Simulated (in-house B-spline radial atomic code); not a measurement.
**RPA and G0W0 on LC-wPBE: the meitnerium ion Mt⁴⁺**

Configuration [Rn] 5f14 6d5, highest spin, mean-field start LC-wPBE. Computed with an all-electron radial atomic-structure program (B-spline basis): all electrons, scalar-relativistic (spin-free one-electron X2C), finite nucleus, each spin shell either full or empty, empty states to l = 9 with an (l + 1/2)⁻⁴ tail; G0W0 by contour deformation at full frequency.

Without the two-electron picture change, the correlation of inner shells comes somewhat too large for so heavy an element.

Command:
```bash
python run_gw.py task.json out
```
Settings (radii: box in bohr, nucleus in fm):
```
Z                        109
electrons                105
configuration            [Rn] 5f14 6d5
hamiltonian              x2c
method                   lc_wpbe
lmax                     9
rms_radius               6.01962
spin_polarised           True
box_radius               11.96
intervals                66
```

Cost of the run: 15 s on 1 thread of Arm Neoverse V2, on a shared host.

Energies (hartree):

```json
{"term": "mean-field total", "value": "-43682.51452"}
{"term": "Hartree-Fock functional on these orbitals", "value": "-43667.68626"}
{"term": "direct second order", "value": "-11.38"}
{"term": "second-order exchange", "value": "2.7487"}
{"term": "SOSEX correction", "value": "2.6206"}
```

(1) What is the RPA correlation energy, and what remains with SOSEX?

Quasi-particle levels (eV):

```
  level  occupied  mean field  Σx - vxc     Σc  QP weight     G0W0
  6d up       yes      -52.07     -1.66      ?          ?        ?
6p down       yes      -98.20     -3.83  -0.23      0.941  -102.26
5f down       yes      -98.52     -8.42   2.61      0.931  -104.33
  5f up       yes      -99.24     -8.93   3.11      0.895  -105.06
  7s up        no      -40.63      1.69  -1.78      0.972   -40.71
```

G0W0 = mean field + (Σx - vxc) + Σc, with Σc (partial-wave tail included) taken at the quasi-particle energy. Only the outer levels were computed.

(2) Where does G0W0 put 6d up?

Results:

(1) RPA gives -10.137 hartree (-2.63 eV per electron); RPA + SOSEX gives -7.5165, and the second-order doubles -8.6315 hartree (no singles). SOSEX takes back 26 % of the RPA value.

(2) At -54.37 eV, with Σc = -0.64 eV and a quasi-particle weight of 0.959. The tabulated removal energy is 50 ± 1.9 eV (NIST, tabulated theory); the calculation leaves out spin-orbit coupling, Breit and QED terms, and what these don't explain is the method's own error.
